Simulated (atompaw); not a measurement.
Cutoff test, polonium (Po), PAW (atompaw)

polonium (Po), PAW, made with atompaw 4.2.0.5 (LDA (PW92), scalar-relativistic). Core [Xe] 4f14 5d10, reference 6s2 6p4. Waves: 6s (bound): rc 1.60 bohr; 6s channel at 0.85 Ry: rc 1.60 bohr; 6p (bound): rc 2.80 bohr; 6p channel at 0.45 Ry: rc 2.80 bohr. Local part: bessel scheme, radius 2.20 bohr. Core correction: smooth core density matched at 2.25 bohr. Augmentation charge: sinc compensation charge, radius 2.25 bohr; PAW radius 2.80 bohr; waves and projectors: custom polynom2 7 10 vanderbiltortho.

The pseudo-atom Hamiltonian at the reference potential is diagonalised in spherical Bessel functions j_l(qr) that vanish at 20 bohr, with q² up to the cutoff. All-electron valence levels (Ry): 6s -1.2639, 6p -0.4271.

**Question.** How do the lowest levels (Ry) of each channel move with the cutoff, and are there ghosts?

**Answer.**

```
cutoff (Ry)     s #1     p #1    p #2    d #1    f #1    f #2  Σ f·Δε (mRy)
          8  -1.1067  -0.4194  0.0270  0.0218  0.1122  0.2344         345.2
         12  -1.2123  -0.4250  0.0267  0.0203  0.1122  0.2343         111.4
         18  -1.2606  -0.4262  0.0266  0.0203  0.1122  0.2343          10.0
         25  -1.2637  -0.4267  0.0266  0.0203  0.1122  0.2343           1.7
         35  -1.2638  -0.4270  0.0265  0.0203  0.1122  0.2343           0.5
         45  -1.2638  -0.4270  0.0265  0.0203  0.1122  0.2343           0.3
        400  -1.2639  -0.4271  0.0265  0.0203  0.1122  0.2343           0.0
```

Result: no extra level below or beside the all-electron valence levels (s, p, d, f tested); 10 mRy is reached at 18 Ry and 1 mRy at 35 Ry.

Timing: the atompaw run behind this took 13 s on one thread (processor not recorded).
